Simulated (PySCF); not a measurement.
**Polarisability of `CC(C)[c+]1sccs1`**

C6H9S2 (charge +1).
Numbering: `[CH3:1][CH:2]([CH3:3])[c+:4]1[s:5][cH:6][cH:7][s:8]1` (hydrogens: H9, H10, H11 on C1; H12 on C2; H13, H14, H15 on C3; H16 on C6; H17 on C7)

Geometry (GFN2-xTB, Å), atoms numbered from 1 in this order:
```
atom  x, y, z in Å
C1    -1.6066   -0.9345   -0.9093
C2    -1.0580    0.3275   -0.2298
C3    -1.6395    0.4784    1.1805
C4     0.4285    0.2561   -0.1633
S5     1.2283   -0.9280    0.7514
C6     2.8139   -0.3988    0.3494
C7     2.9042    0.6637   -0.4680
S8     1.4173    1.3473   -0.9990
H9    -1.3727   -1.8205   -0.3239
H10   -1.1970   -1.0511   -1.9095
H11   -2.6862   -0.8531   -0.9920
H12   -1.3335    1.2014   -0.8285
H13   -1.2406    1.3595    1.6765
H14   -2.7178    0.5859    1.1124
H15   -1.4198   -0.3987    1.7843
H16    3.6500   -0.9334    0.7654
H17    3.8226    1.1102   -0.8065
```

Level: wB97X-D/def2-SVPD (PySCF), static field, nuclei fixed, core orbitals frozen in the response. The polarisability tensor in these axes (au):

```
x   119.48   3.26  -1.75
y     3.26  88.38 -12.72
z    -1.75 -12.72  82.32
```

Task: What are the eigenvalues, a third of the trace, and Δα (Δα² = ½Σ(αi − αj)² over the three pairs)?

Result: Principal values 72.27, 97.81 and 120.10 au; mean 96.73 au = 14.33 Å³ = 15.95 × 10⁻⁴⁰ C²·m²/J; Δα = 41.46 au (43 % of the mean).

Task: Form Σ f/ω² (atomic units) for the 8 lowest TDDFT singlets, given as eV and f, and set it beside the mean polarisability, which is this sum over all singlets: 4.77, 0.1239; 5.71, 0.0592; 5.84, 0.0046; 6.23, 0.0000; 6.25, 0.0054; 6.37, 0.0089; 6.59, 0.0005; 6.94, 0.0000.

Result: They add up to 5.75 au, 5.9 % of the 96.73 au; the largest single term is 4.03 au, from the state at 4.77 eV. Terms in order: 4.03, 1.35, 0.10, 0.00, 0.10, 0.16, 0.01, 0.00 au. Higher excitations give the rest. The strengths listed sum to 0.203.

Task: Directions of the eigenvectors, and the extent of the frame along each?

Result: Largest value along (0.99, 0.14, -0.09), where the nuclei span 6.70 Å; middle along (-0.17, 0.77, -0.61), 3.45 Å; least along (-0.01, 0.62, 0.78), 4.31 Å. The strongest response lies along the longest span, while the other two are in reverse order.

Task: Give the eigenvalues of the traceless quadrupole moment Θ = ½Σq(3rr − r²1), origin at the centre of nuclear charge.

Result: -16.77, -3.23, 20.00 D·Å. The values depend on the origin, since the species is charged. The electronic extent ⟨r²⟩ about the same centre is 1296 bohr², a root-mean-square distance of 2.19 Å for the 76 electrons.

One conformer (not necessarily the lowest) at the GFN2-xTB geometry, without solvent, vibrations or thermal averaging.

Run time: the TDDFT wB97X-D/def2-SVPD run behind this (17 atoms in its input) took 72 s (wall time) on one thread (processor not recorded).
